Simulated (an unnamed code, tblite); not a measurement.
Cost and result up the ladder for AlMe2(CN) (C3H6AlN) (11 atoms). Charge 0, multiplicity 1. Geometry: PBE0-D4/def2-SVP.

```tsv
atom	x (Å)	y (Å)	z (Å)
Al1	0.261	-0.025	-0.122
C2	0.000	-0.904	1.592
H3	-0.741	-1.718	1.503
H4	-0.403	-0.202	2.342
H5	0.926	-1.340	1.997
C6	-1.074	0.998	-1.097
H7	-1.354	1.906	-0.536
H8	-2.003	0.418	-1.226
H9	-0.729	1.315	-2.093
C10	2.032	-0.179	-0.938
N11	3.085	-0.269	-1.424
```

The unnamed code on 4 threads of Arm Neoverse V2 on a shared host; xTB runs through tblite. Times are rough, summed over both states, and most runs start from the orbitals of an earlier one. PBE0-D4/def2-TZVP serves as the yardstick here, not as an exact answer. The other state is a triplet.

The xTB rows come from tblite.

xTB has no spin-polarisation term.

| level | functions | wall time | vertical triplet (eV) | difference from PBE0-D4/def2-TZVP (eV) |
| --- | --- | --- | --- | --- |
| GFN2-xTB | 31 | – | 4.08 | -0.91 |
| GFN1-xTB | 37 | – | 5.27 | 0.28 |
| PBE-D4/def2-TZVP (with forces) | 197 | 4.9 s | 4.56 | -0.43 |
| PBE0-D4/def2-TZVP | 197 | 5.5 s | 4.99 | 0.00 |
| r2SCAN-D4/def2-TZVP | 197 | 8.3 s | 4.69 | -0.30 |
